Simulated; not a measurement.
Values are calculated unless marked as measured or tabulated.
Fm9+, 91 electrons, occupied as [Rn] 5f5. Code: a radial shooting solver on a logarithmic mesh with Libxc functionals. Model: scalar-relativistic Kohn-Sham, BLYP, spin-polarised, spherical densities, finite nucleus; open shells are filled with parallel spins first (spin-orbit coupling, left out, can overturn this in heavy ions); Fermi nuclear charge, rms radius 5.89 fm (estimated from 0.836 A^(1/3) + 0.57 fm).

X-ray form factor f0, the Fourier transform of the density (f0(0) = 91):

sin(theta)/lambda (1/angstrom),f0 (electrons)
0.05,90.406
0.1,88.685
0.15,86.011
0.2,82.630
0.25,78.818
0.3,74.832
0.4,67.113
0.5,60.387
0.6,54.774
0.8,45.986
1,39.268
1.25,32.820
1.5,27.775
2,20.259

Timing: the run behind this took 0.35 s of wall time on one thread (processor not recorded).
